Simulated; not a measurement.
Reactions of C2H6BFSi (`C=C[SiH2]BF`).

Isolated molecules relaxed with PBE0-D4/def2-TZVP; ΔE leaves out vibrations. CCSD(T)/CBS adds triple-zeta CCSD(T) − MP2 to the extrapolated MP2 energy (def2 sets, frozen cores). This one scheme is used for every species. DFT in def2-TZVPP. For Ge, Se outer-core shells are correlated without core-valence functions, which leaves a few kJ/mol of doubt a bond. Scalar relativity is left out up to krypton. Each species was taken in one conformer, which may not be the lowest.

```
                                                          reaction  CCSD(T)/CBS(def2) (kJ/mol)
`C=C[SiH2]BF` + `[NH2][GeH2][F]` → `C=C[NH][GeH2][F]` + `FB[SiH3]`                          40
                                    `C=C[SiH2]BF` → `CC1[SiH2]B1F`                           ?
                         `C=C[SiH2]BF` + CH₄ → `C=C[SiH2]BC` + H–F                           ?
             `C=C[SiH2]BF` + `CNC(N)O` → `NC(O)BF` + `C=C[SiH2]NC`                         -89
                    `C=C[SiH2]BF` + H₂Se → `FB[SeH]` + `C=C[SiH3]`                        -103
                      `C=C[SiH2]BF` + NH₃ → `N[SiH2]BF` + ethylene                         -39
           `C=C[SiH2]BF` + `O[SiH2]F` → `C=C[SiH2]O[SiH2]F` + `BF`                        -140
                     `C=C[SiH2]BF` + HCl → `FB[SiH2]Cl` + ethylene                         -93
                                   `C=C[SiH2]BF` → `C=C(F)B[SiH3]`                         175
                         `C=C[SiH2]BF` + NH₃ → `NBF` + `C=C[SiH3]`                           ?
```

Problem. Fill in the missing values. (Estimate.)

Solution. The calculation gave: `C=C[SiH2]BF` → `CC1[SiH2]B1F`: +44.9 kJ/mol; `C=C[SiH2]BF` + CH₄ → `C=C[SiH2]BC` + H–F: +132.3 kJ/mol; `C=C[SiH2]BF` + NH₃ → `NBF` + `C=C[SiH3]`: -163.1 kJ/mol.

Largest T1 diagnostic: 0.014, for `FB[SiH3]`.

Wall-clock times of runs on species here (2 to 14 atoms): PBE0-D4/def2-TZVPP single point (24 runs), 0.15 to 3.9 s each on 2 to 4 threads, plus one NVIDIA H100 GPU for one of the runs; PBE0-D4/def2-TZVP vibrational analysis (20 runs), 1.2 s to 3.9 min each on 2 to 4 threads, plus one NVIDIA H100 GPU for one of the runs. They ran on various AMD EPYC, Arm Neoverse and Intel Xeon processors (where recorded). Some hosts and some GPUs were shared, so the times are rough. The program was a development build.
